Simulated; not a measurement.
Values are calculated unless marked as measured or tabulated.
Removal energies from the plutonium ion Pu12+, [Hg] 6p2, by Delta-SCF beside the eigenvalue of the level emptied. Code: a radial shooting solver on a logarithmic mesh with Libxc functionals. Model: scalar-relativistic Kohn-Sham, LDA (Slater exchange, Perdew-Wang correlation), spin-polarised, spherical densities, finite nucleus; Fermi nuclear charge, rms radius of each element as measured or else 0.836 A^(1/3) + 0.57 fm. Open shells are filled with parallel spins first.

removed from                  final configuration  Delta-SCF (eV)  -eigenvalue (eV)
6p                                       [Hg] 6p1          191.89            184.21
6s                         [Xe] 4f14 5d10 6s1 6p2          228.12            219.69
5d                          [Xe] 4f14 5d9 6s2 6p2          311.44            298.89
5p            [Kr] 4d10 4f14 5s2 5p5 5d10 6s2 6p2          433.29            419.64

Timing: 5 timed runs behind this needed 0.22 to 0.26 s of wall time each (median 0.24 s), on one thread (processor not recorded).
